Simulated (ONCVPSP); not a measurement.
## Scattering properties, ONCV potential for Sm (Z = 62)

```json
{
  "Element": "samarium (Sm)",
  "Generator": "ONCVPSP 4.0.1",
  "Type": "optimised norm-conserving Vanderbilt (ONCV)",
  "Functional": "PBE",
  "Relativity": "scalar-relativistic",
  "Frozen core": "[Kr] 4d10 4f5",
  "Valence charge": "11",
  "Reference configuration": "5s2 5p6 5d1.5 6s1.5",
  "Partial waves": "5s+6s: rc 1.90 bohr, ncon 4, nbas 8, qcut 4.8 1/bohr, 2 projectors; 5p: rc 2.20 bohr, ncon 4, nbas 7, qcut 7.3 1/bohr, 2 projectors, debl 1.6 Ha; 5d: rc 3.00 bohr, ncon 5, nbas 10, qcut 5.6 1/bohr, 2 projectors, debl 3.1 Ha",
  "Local potential": "polynomial inside 1.60 bohr (lpopt 3, dvloc0 2 Ha)",
  "Core correction": "none"
}
```

The phase is arctan(r·R′/R) of the radial function R(r), unwrapped; energies in Ha, scanned from -3 to 5 Ha. A pole is an energy at which the radial function vanishes at the test radius. The pseudo phase is shifted by a multiple of π to meet the all-electron one at the reference energy, and phase errors are pseudo minus all-electron; the curves can meet again beyond the range given. Levels narrower than the energy grid can be missing from the lists of poles.

Q: For each channel, where are the poles, and over which energies does the pseudopotential scatter like the atom?

A:

| channel | radius (bohr) | reference energy (Ha) | poles, all-electron | poles, pseudo | unbroken range about the reference energy with phases within 0.05 rad | phase error 1 Ha above the reference energy (rad) |
| --- | --- | --- | --- | --- | --- | --- |
| s | 1.92 | -0.14 | -1.00 | -1.00 | the whole range | -0.000 |
| p | 2.24 | -0.93 | -0.44, 4.90 | -0.44, 4.82 | the whole range | -0.000 |
| d | 3.05 | -0.08 | 0.25, 2.77 | 0.25, 2.77 | below 4.3 | -0.005 |

Phases in the p channel:

| E (Ha) | all-electron | pseudo |
| --- | --- | --- |
| -2.98 | 1.286 | 1.286 |
| -2.54 | 1.230 | 1.230 |
| -2.10 | 1.121 | 1.121 |
| -1.66 | 0.810 | 0.810 |
| -1.22 | -0.602 | -0.603 |
| -0.78 | -1.401 | -1.401 |
| -0.34 | -1.606 | -1.606 |
| 0.10 | -1.726 | -1.726 |
| 0.54 | -1.852 | -1.852 |
| 0.98 | -2.063 | -2.063 |
| 1.42 | -2.629 | -2.630 |
| 1.86 | -3.771 | -3.773 |
| 2.30 | -4.280 | -4.282 |
| 2.74 | -4.463 | -4.465 |
| 3.18 | -4.555 | -4.557 |
| 3.62 | -4.613 | -4.615 |
| 4.06 | -4.654 | -4.657 |
| 4.50 | -4.686 | -4.690 |
| 4.94 | -4.715 | -4.721 |

Timing: the ONCVPSP run behind this took 5.8 s of wall time on one thread (processor not recorded).
